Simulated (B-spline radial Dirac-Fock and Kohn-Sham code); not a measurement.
# How the levels of astatine move as electrons are removed

Method: relaxed Dirac-Fock hole states (ΔSCF) with Breit and QED corrections and a finite nucleus. Computed with a radial atomic solver. Each ion is free and in its tabulated ground configuration. Correlation energy is missing from these numbers.

Reference: At⁻, [Xe] 4f14 5d10 6s2 6p6, with L1 17486.6 eV, M4 2902.2 eV, M5 2781.1 eV, N2 904.4 eV, N6 204.6 eV, Kα1 (K-L3) 81512.1 eV, Kβ1 (K-M3) 92303.0 eV, Lα1 (L3-M5) 11424.7 eV. Shifts from it, in eV (a dash: the subshell is empty, belongs to an open shell averaged over j, or its hole state is left out as unreliable):

```csv
ion,configuration,L1,M4,M5,N2,N6,Kα1,Kβ1,Lα1
At,[Xe] 4f14 5d10 6s2 6p5,+8.6,+8.6,+8.6,+8.6,+8.6,+0.05,+0.06,+0.02
At⁺,[Xe] 4f14 5d10 6s2 6p4,+18.5,+18.4,+18.4,+18.4,+18.4,+0.12,+0.18,+0.04
At²⁺,[Xe] 4f14 5d10 6s2 6p3,+29.4,+29.3,+29.3,+29.1,+29.2,+0.22,+0.33,+0.08
At³⁺,[Xe] 4f14 5d10 6s2 6p2,+41.3,+41.1,+41.1,+40.9,+41.0,+0.35,+0.53,+0.13
```

Over this range L1 (2s) moves by +41.3 eV and Kα1 by +0.4 eV: a line is a difference of two levels that shift in the same direction.
